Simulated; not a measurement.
Problem. All-electron atom: Sg0.5+ in [He] 2s1.5 2p6 3s2 3p6 3d10 4s2 4p6 4d10 4f14 5s2 5p6 5d10 5f14 6s2 6p6 6d4 7s2 (fractional occupations, a model configuration). Calculated with a radial shooting solver on a logarithmic mesh with Libxc functionals: Dirac Kohn-Sham, LDA (Slater exchange, Perdew-Wang correlation), spin-unpolarised, spherical densities, finite nucleus; open shells are shared between the two j in proportion to 2j + 1; Fermi nuclear charge, rms radius 5.97 fm (estimated from 0.836 A^(1/3) + 0.57 fm). Some entries of the table are withheld. Estimate them.

| orbital | occ. | eigenvalue (hartree) | <r> (bohr) |
|---|---|---|---|
| 1s1/2 | 2 | -6075.255 | 0.01088 |
| 2s1/2 | 1.5 | -1206.962 | 0.04466 |
| 2p1/2 | 2 | -1174.063 | 0.03517 |
| 2p3/2 | 4 | -880.1456 | 0.04747 |
| 3s1/2 | 2 | (1) | 0.1173 |
| 3p1/2 | 2 | -303.1246 | 0.1089 |
| 3p3/2 | 4 | -232.6464 | 0.1308 |
| 3d3/2 | 4 | (2) | 0.1116 |
| 3d5/2 | 6 | (3) | 0.1178 |
| 4s1/2 | 2 | -88.32974 | 0.2519 |
| 4p1/2 | 2 | (4) | 0.2477 |
| 4p3/2 | 4 | (5) | 0.2885 |
| 4d3/2 | 4 | -48.73169 | 0.2802 |
| 4d5/2 | 6 | -45.34874 | 0.2915 |
| 4f5/2 | 6 | -29.11408 | 0.2715 |
| 4f7/2 | 8 | -28.13404 | 0.2769 |
| 5s1/2 | 2 | -21.63963 | 0.5036 |
| 5p1/2 | 2 | -18.28063 | 0.5142 |
| 5p3/2 | 4 | -12.86121 | 0.5977 |
| 5d3/2 | 4 | -7.92503 | 0.6406 |
| 5d5/2 | 6 | -7.12958 | 0.6676 |
| 6s1/2 | 2 | -3.56572 | 1.074 |
| 6p1/2 | 2 | -2.46347 | 1.168 |
| 6p3/2 | 4 | -1.50753 | 1.424 |
| 5f5/2 | 6 | (6) | 0.8357 |
| 5f7/2 | 8 | (7) | 0.8588 |
| 7s1/2 | 2 | -0.39735 | 2.844 |
| 6d3/2 | 1.6 | -0.34491 | 2.077 |
| 6d5/2 | 2.4 | -0.28486 | 2.251 |

Solution. 
(1) 3s1/2 eigenvalue (hartree): -319.0725
(2) 3d3/2 eigenvalue (hartree): -207.4188
(3) 3d5/2 eigenvalue (hartree): -194.4544
(4) 4p1/2 eigenvalue (hartree): -80.60820
(5) 4p3/2 eigenvalue (hartree): -60.92704
(6) 5f5/2 eigenvalue (hartree): -1.45110
(7) 5f7/2 eigenvalue (hartree): -1.30721

Time and hardware: the run behind this needed 0.17 s (wall time) on one thread (processor not recorded).
